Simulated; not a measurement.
Energy profile

The step: CH₃F₃Si ([CH3][Si]([F])([F])[F]) + SiHCl₃ ([Cl][SiH]([Cl])[Cl]) → CH₃Cl₃Si ([CH3][Si]([Cl])([Cl])[Cl]) + SiHF₃ ([F][SiH]([F])[F]); bonds formed: Si1–C7, H2–Si6; bonds broken: Si1–H2, Si6–C7 (atoms numbered as in the saddle structure below).

```json
{"atom": "Si1", "x (Å)": "-0.7510", "y (Å)": "0.4361", "z (Å)": "-1.2783"}
{"atom": "H2", "x (Å)": "-0.2785", "y (Å)": "-0.9751", "z (Å)": "-0.3784"}
{"atom": "Cl3", "x (Å)": "0.3041", "y (Å)": "-0.3430", "z (Å)": "-2.8455"}
{"atom": "Cl4", "x (Å)": "-2.6817", "y (Å)": "-0.1867", "z (Å)": "-1.0322"}
{"atom": "Cl5", "x (Å)": "-1.0232", "y (Å)": "2.3965", "z (Å)": "-1.8954"}
{"atom": "Si6", "x (Å)": "0.6110", "y (Å)": "-1.0112", "z (Å)": "1.0978"}
{"atom": "C7", "x (Å)": "0.3157", "y (Å)": "0.9197", "z (Å)": "0.4380"}
{"atom": "F8", "x (Å)": "1.4207", "y (Å)": "-0.5716", "z (Å)": "2.3995"}
{"atom": "F9", "x (Å)": "1.6899", "y (Å)": "-1.9029", "z (Å)": "0.3597"}
{"atom": "F10", "x (Å)": "-0.6113", "y (Å)": "-1.7766", "z (Å)": "1.7486"}
{"atom": "H11", "x (Å)": "-0.6699", "y (Å)": "0.6105", "z (Å)": "0.7985"}
{"atom": "H12", "x (Å)": "1.0639", "y (Å)": "0.5185", "z (Å)": "-0.2520"}
{"atom": "H13", "x (Å)": "0.6102", "y (Å)": "1.8859", "z (Å)": "0.8397"}
```

Electronic energies by CCSD(T) at an estimated basis limit (MP2 extrapolated from triple and quadruple zeta, plus CCSD(T) − MP2 in triple zeta), on PBE0-D4/def2-TZVP structures; CH₄Cl₃F₃Si₂, singlet; no counterpoise correction. Basis: def2-TZVPP and def2-QZVPP; cores frozen in the correlated methods. Extrapolation: Hartree–Fock as exp(−7.88 √X), correlation as X^−2.97.

Problem. Give the profile in eV, counted from the separated reactants. (An estimate is asked for; the value comes from the calculation.)

Solution. The calculation gives:
```tsv
point	eV
separated: SiHCl₃ (linked as [Cl][SiH]([Cl])[Cl]; Si1, H2, Cl3, Cl4, Cl5; singlet) + CH₃F₃Si (linked as [CH3][Si]([F])([F])[F]; Si6, C7, F8, F9, F10, H11, H12, H13; singlet)	0.000
start structure	-0.110
saddle	3.537
end structure	-0.138
separated: CH₃Cl₃Si (linked as [CH3][Si]([Cl])([Cl])[Cl]; Si1, Cl3, Cl4, Cl5, C7, H11, H12, H13; singlet) + SiHF₃ (linked as [F][SiH]([F])[F]; H2, Si6, F8, F9, F10; singlet)	-0.010
```

The T1 diagnostic stays at or below 0.012.

Ligand swaps between two centres remove the fluorinated layer in thermal atomic layer etching, and scramble precursors in the gas phase.

For scale, one of the runs: CCSD(T)/def2-TZVPP, 390 basis functions, launched by `dft run in.yaml --threads 2 --pin off --events-out ev --progress --plain --max-ram 20480MiB --backend cuda --devices 0, --max-vram 18GiB`. Hardware: 2 CPU threads and a share of one NVIDIA H100, shared host. Wall time 18 s; peak host memory 0.89 GiB.
